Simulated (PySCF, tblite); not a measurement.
Computed geometry: GFN2-xTB, gas phase. One conformer each, none proved a minimum here. Atom numbers follow the mapped SMILES.

Task: Rank these C–O bonds from shortest to longest.
A. C9–O10 in `[CH2:1]=[C:2]([CH3:3])[C@@H:4]1[O:5][Si@@H:6]([Cl:7])[O:8][C:9]1=[O:10]` with C1–C2–C4–O5 19°
B. O8–C9 in `[N:1]#[C:2][CH2:3][CH2:4][PH+:5]1[CH2:6][CH2:7][O:8][CH2:9][CH2:10]1` (charge +1) with C2–C3–C4–P5 39°, C3–C4–P5–C6 50°, C4–P5–C6–C7 168°, P5–C6–C7–O8 -57°, C6–C7–O8–C9 72°, C7–O8–C9–C10 -73°
C. O1–C2 in `[O:1]=[CH:2][c:3]1[cH:4][cH:5][cH:6][s:7]1` with O1–C2–C3–C4 0°

Result: A (1.192 Å), C (1.207 Å), B (1.401 Å).

- 1.192 Å: drawn double, carbonyl carbon to carbonyl oxygen
- 1.207 Å: drawn double, aldehyde oxygen to aldehyde carbon
- 1.401 Å: drawn single, cyclic ether oxygen to sp3 carbon bound to oxygen, in a 6-membered ring

Task: Order these C–C–C angles, narrowest first.
A. C2–C3–C4 in `[N:1]#[C:2][CH2:3][CH2:4][PH+:5]1[CH2:6][CH2:7][O:8][CH2:9][CH2:10]1` (charge +1) with C2–C3–C4–P5 39°, C3–C4–P5–C6 50°, C4–P5–C6–C7 168°, P5–C6–C7–O8 -57°, C6–C7–O8–C9 72°, C7–O8–C9–C10 -73°
B. C1–C2–C3 in `[CH2:1]=[CH:2][CH2:3][n:4]1[n:5][c:6]([F:7])[cH:8][c:9]1[SiH3:10]` with C1–C2–C3–N4 125°, C2–C3–N4–N5 104°
C. C3–C4–C5 in `[O:1]=[CH:2][c:3]1[cH:4][cH:5][cH:6][s:7]1` with O1–C2–C3–C4 0°
D. C4–C5–C6 in `[F:1][C@H:2]1[CH:3]=[CH:4][c:5]2[cH:6][cH:7][cH:8][cH:9][c:10]2[CH2:11]1` with F1–C2–C3–C4 92°, C3–C4–C5–C6 -166°, C9–C10–C11–C2 152°, F1–C2–C11–C10 -79°
E. C3–C4–C5 in `[CH2:1]=[CH:2][CH2:3][C:4]#[C:5][Si:6]([F:7])([F:8])[F:9]` with C1–C2–C3–C4 -118°

Result: A (108.9°), C (112.9°), D (121.2°), B (124.1°), E (178.2°).

Cost: 6 timed runs behind this (inputs of 11 to 23 atoms) took 0.35 to 8.7 s of wall time each (median 0.67 s), on one thread of various Arm Neoverse and Intel Xeon processors (where recorded). Some hosts were shared, so the times are rough.
